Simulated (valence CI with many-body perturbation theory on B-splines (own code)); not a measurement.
Hyperfine factors and g values of Rg105+

Computed by relativistic CI+MBPT: four valence electrons over a frozen Dirac-Fock core [He], radial functions for each j: 11 s, 11 p, 9 d, 7 f, 5 g, 2 h, 1 i, with the one-electron correlation potential Σ1 (screened to all orders), the two-electron term Σ2, the three-electron term Σ3, Breit, model QED; selected single and double excitations, second order for the rest (own B-spline code, finite nucleus).

The last digits are not significant, and no measured levels were compared; by estimate large intervals hold to a few tenths of a per cent, small ones and those within an open d or f shell to about a per cent. Among the levels kept, up to 260 cm⁻¹ of a level comes from second order outside the variational space, and about a tenth of that is noise between levels of different J, which matters for small intervals. The start configuration was taken from a lighter ion of the sequence.

A/g_I is the dipole constant over the nuclear g factor μ/I (μ in nuclear magnetons, uniformly magnetised nucleus), B/Q the quadrupole constant per barn. Both hold the static response of the core; the bare values leave it out. Large factors of s and p1/2 electrons are usually good to 5 to 10 %; those of open d and f shells near neutrality can be off by tens of per cent, and small factors of p3/2, d and f electrons come from cancelling terms and can be off by a factor of two or in sign, in half-filled shells by more. B is blank for J = 1/2, where it vanishes, and for nearly pure S terms. Energies count from the lowest level. Levels with J = 0 are left out.

Levels are named by their leading jj configuration (3d3/2^4 stands for four electrons in 3d with j = 3/2), which in mixed levels can hold well under half, so a name can repeat and another be missing. Letters in brackets count levels of one name in rising energy.

| Level | E (eV) | g | A/g_I (MHz) | A/g_I bare | B/Q (MHz/b) | B/Q bare |
| --- | --- | --- | --- | --- | --- | --- |
| (2s^2 2p1/2 2p3/2) J=1 | 10665 | 1.429 | -2.09e+07 | -2.08e+07 | 3600000 | 3610000 |
| (2s^2 2p1/2 2p3/2) J=2 | 10674 | 1.070 | 2.75e+07 | 2.75e+07 | 7070000 | 7080000 |
| (2s 2p1/2^2 2p3/2) J=2 | 11213 | 1.410 | 6.30e+07 | 6.25e+07 | 7100000 | 7110000 |
| (2s 2p1/2^2 2p3/2) J=1 | 11377 | 1.089 | -5.66e+07 | -5.59e+07 | 3770000 | 3770000 |
| (2s^2 2p3/2^2) J=2 | 21465 | 1.247 | 3290000 | 3350000 | 138000 | 138000 |
| (2s 2p1/2 2p3/2^2) J=2 [a] | 21862 | 1.502 | 3.98e+07 | 3.94e+07 | 435000 | 435000 |
| (2s 2p1/2 2p3/2^2) J=3 | 21898 | 1.232 | 5.95e+07 | 5.91e+07 | -6800 | -6860 |
| (2s 2p1/2 2p3/2^2) J=2 [b] | 22088 | 0.986 | -5210000 | -4850000 | -300000 | -300000 |
| (2s 2p1/2 2p3/2^2) J=1 [a] | 22091 | 1.267 | -6.47e+07 | -6.41e+07 | -2400000 | -2400000 |
| (2s 2p1/2 2p3/2^2) J=1 [b] | 22095 | 1.205 | 1.56e+08 | 1.54e+08 | 2040000 | 2040000 |
| (2p1/2^2 2p3/2^2) J=2 | 22670 | 1.250 | 3100000 | 3260000 | 134000 | 134000 |
| (2s^2 2p1/2 3s) J=1 | 29699 | 1.237 | 8.54e+07 | 8.51e+07 | -30600 | -30700 |
| (2s^2 2p1/2 3p1/2) J=1 | 29841 | 0.569 | 6.58e+07 | 6.57e+07 | -7270 | -7280 |
| (2s 2p1/2^2 3s) J=1 | 30217 | 1.915 | 1.57e+08 | 1.55e+08 | 5400 | 5400 |
| (2s 2p1/2^2 3p1/2) J=1 | 30383 | 1.247 | 1.37e+08 | 1.36e+08 | -10400 | -10400 |
| (2s 2p3/2^3) J=2 | 32789 | 1.397 | 6.36e+07 | 6.31e+07 | -7300000 | -7310000 |
| (2s 2p3/2^3) J=1 | 32953 | 1.097 | -5.72e+07 | -5.65e+07 | -3440000 | -3450000 |
| (2s^2 2p1/2 3p3/2) J=2 | 33041 | 1.104 | 2.59e+07 | 2.59e+07 | 2400000 | 2410000 |
| (2s^2 2p1/2 3p3/2) J=1 | 33045 | 1.488 | -2.38e+07 | -2.37e+07 | 1210000 | 1210000 |
| (2s^2 2p1/2 3d3/2) J=2 | 33149 | 0.703 | 2.56e+07 | 2.56e+07 | 467000 | 469000 |
| (2s^2 2p1/2 3d3/2) J=1 | 33175 | 0.820 | -2.44e+07 | -2.44e+07 | 233000 | 234000 |
| (2p1/2 2p3/2^3) J=1 | 33423 | 1.429 | -2.13e+07 | -2.10e+07 | -3610000 | -3610000 |
| (2p1/2 2p3/2^3) J=2 | 33432 | 1.067 | 2.76e+07 | 2.76e+07 | -7350000 | -7350000 |
| (2s 2p1/2^2 3p3/2) J=2 | 33563 | 1.443 | 6.13e+07 | 6.08e+07 | 2390000 | 2400000 |
| (2s 2p1/2^2 3p3/2) J=1 | 33580 | 1.148 | -5.95e+07 | -5.89e+07 | 1220000 | 1220000 |
| (2s 2p1/2^2 3d3/2) J=1 | 33674 | 0.480 | -6.02e+07 | -5.96e+07 | 226000 | 227000 |
| (2s 2p1/2^2 3d3/2) J=2 | 33675 | 1.045 | 6.13e+07 | 6.07e+07 | 447000 | 449000 |
| (2s^2 2p1/2 3d5/2) J=3 | 33810 | 1.059 | 1.69e+07 | 1.69e+07 | 416000 | 418000 |
| (2s^2 2p1/2 3d5/2) J=2 | 33810 | 1.273 | -1.62e+07 | -1.62e+07 | 356000 | 357000 |
| (2s 2p1/2^2 3d5/2) J=3 | 34318 | 1.286 | 4.08e+07 | 4.04e+07 | 412000 | 414000 |
| (2s 2p1/2^2 3d5/2) J=2 | 34342 | 1.043 | -4.03e+07 | -3.99e+07 | 330000 | 332000 |

Cost: the calculation behind this took 2.5 min on one thread of Intel Xeon Platinum 8488C (Sapphire Rapids). The host was shared with other jobs.
